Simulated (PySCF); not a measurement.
Screening by computed properties: pick the candidate that meets the target.

Each SMILES stands for a single optimised conformer of the isolated species, non-relativistic unless stated. Electronic properties by PySCF.

Dipoles, sizes and rotational constants follow the conformer. The torsions of the flexible species, by atom-mapped SMILES:
- `[CH3:1][CH2:2][O:3][Si@@H:4]([CH3:5])[OH:6]`: C1–C2–O3–Si4 -176°, C2–O3–Si4–C5 59°, H–O6–Si4–O3 26°
- `[H]/[N:5]=[CH:4]\[CH:2]([CH3:1])[CH3:3]`: C1–C2–C4–N5 119°
- `[CH3:1]/[CH:2]=[N:3]\[CH2:4][CH3:5]`: C2–N3–C4–C5 180°
- `[CH3:1][CH:2]([CH3:3])[SiH2:4][OH:5]`: C1–C2–Si4–O5 56°, H–O5–Si4–C2 51°
- `[CH3:1][S+:2]([CH3:3])(=[O:4])[CH2:5][F:6]`: C1–S2–C5–F6 57°
- `[NH2:1][CH:2]1[CH2:3][CH2:4][CH2:5]1`: H–N1–C2–C3 -56°, H–N1–C2–C3 -175°

(1) Wanted: lowest triplet excitation (Tamm–Dancoff) above 6.6 eV (TDA PBE0/def2-SVPD) and smallest rotational constant below 2.1 GHz (GFN2-xTB), at GFN2-xTB geometries. Which candidate meets both?
A. `[H]/N=C\C(C)C`
B. `CCO[Si@@H](C)O`
C. `NC1CCC1`
D. `C[S+](C)(=O)CF`
E. `CC(C)[SiH2]O`
F. `C/C=N\CC`

(2) Wanted: static isotropic polarisability between 56 au and 58 au (PBE0/def2-SVPD) and HOMO energy below -6.7 eV (PBE0/def2-SVPD), at GFN2-xTB geometries. Which candidate meets both?
A. `C/C=N\CC`
B. `O[Si@@H](OCC)C`
C. `NC1CCC1`
D. `[H]/N=C\C(C)C`

(3) Wanted: HOMO–LUMO gap between 7 eV and 8 eV (PBE0/def2-SVPD) and dipole moment above 1.8 D (PBE0/def2-SVPD), at GFN2-xTB geometries. Which candidate meets both?
A. `C/C=N\CC`
B. `[H]/N=C\C(C)C`
C. `O[Si@@H](OCC)C`
D. `NC1CCC1`

(4) Wanted: lowest singlet excitation between 5.7 eV and 7 eV (TDDFT PBE0/def2-SVPD) and electronic spatial extent ⟨r²⟩ about the centre of nuclear charge below 530 bohr² (PBE0/def2-SVPD), at GFN2-xTB geometries. Which candidate meets both?
A. `CC(C)[SiH2]O`
B. `[H]/N=C\C(C)C`
C. `NC1CCC1`
D. `C/C=N\CC`
E. `CCO[Si@@H](C)O`

## Answers

(1) B. Computed values:
```csv
species,lowest triplet excitation (Tamm–Dancoff),smallest rotational constant
C/C=N\CC,4.04 eV,2.320 GHz
[H]/N=C\C(C)C,4.36 eV,2.823 GHz
NC1CCC1,5.90 eV,3.475 GHz
CC(C)[SiH2]O,6.45 eV,1.975 GHz
C[S+](C)(=O)CF,6.66 eV,2.217 GHz
CCO[Si@@H](C)O,7.12 eV,1.311 GHz
```

(2) D. Computed values:
| species | static isotropic polarisability | HOMO energy |
| --- | --- | --- |
| NC1CCC1 | 55.4 au | -6.66 eV |
| [H]/N=C\C(C)C | 57.5 au | -7.23 eV |
| C/C=N\CC | 59.2 au | -6.79 eV |
| O[Si@@H](OCC)C | 70.1 au | -7.88 eV |

(3) B. Computed values:
| species | HOMO–LUMO gap | dipole moment |
| --- | --- | --- |
| C/C=N\CC | 6.83 eV | 2.06 D |
| [H]/N=C\C(C)C | 7.24 eV | 2.56 D |
| NC1CCC1 | 7.47 eV | 1.18 D |
| O[Si@@H](OCC)C | 8.41 eV | 1.62 D |

(4) C. Computed values:
| species | lowest singlet excitation | electronic spatial extent ⟨r²⟩ about the centre of nuclear charge |
| --- | --- | --- |
| C/C=N\CC | 4.85 eV | 571 bohr² |
| [H]/N=C\C(C)C | 5.21 eV | 494 bohr² |
| NC1CCC1 | 6.16 eV | 425 bohr² |
| CC(C)[SiH2]O | 6.69 eV | 675 bohr² |
| CCO[Si@@H](C)O | 7.29 eV | 967 bohr² |

Cost: 6 timed runs behind this (TDDFT PBE0/def2-SVPD; inputs of 14 to 16 atoms) took 14 to 76 s of wall time each (median 28 s), on one thread of Arm Neoverse N1 or Arm Neoverse V2 (where recorded). Some hosts were shared with other jobs, which can slow a run.
